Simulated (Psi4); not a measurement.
HFMg (SMILES [F][MgH]), singlet, at a GFN2-xTB geometry (such geometries of metal compounds can be far from the true shape).

Here is a job for Psi4.
```
memory 2 GB

molecule {
0 1
Mg   -0.00000000   -0.00000000   -0.62115398
H    -0.00000000   -0.00000000   -2.14980041
F     0.00000000    0.00000000    1.06707202
symmetry c1
}

set {
  basis def2-svpd
  puream true
  save_jk true
  tdscf_states [5]
  tdscf_tda true
  d_convergence 1e-8
}

energy('td-pbe0')
print_variables()
```

Estimate the number of basis functions that PBE0/def2-SVPD, TDA (Psi4) returns for this input.

52

Estimate the total energy that PBE0/def2-SVPD, TDA returns for this input.

-300.216024 Ha

What nuclear repulsion energy does PBE0/def2-SVPD, TDA give?

39.4874 Eh

What dipole moment does PBE0/def2-SVPD, TDA give?

1.52 D

Estimate the lowest excitation energy found that PBE0/def2-SVPD, TDA returns for this input.

7.03 eV
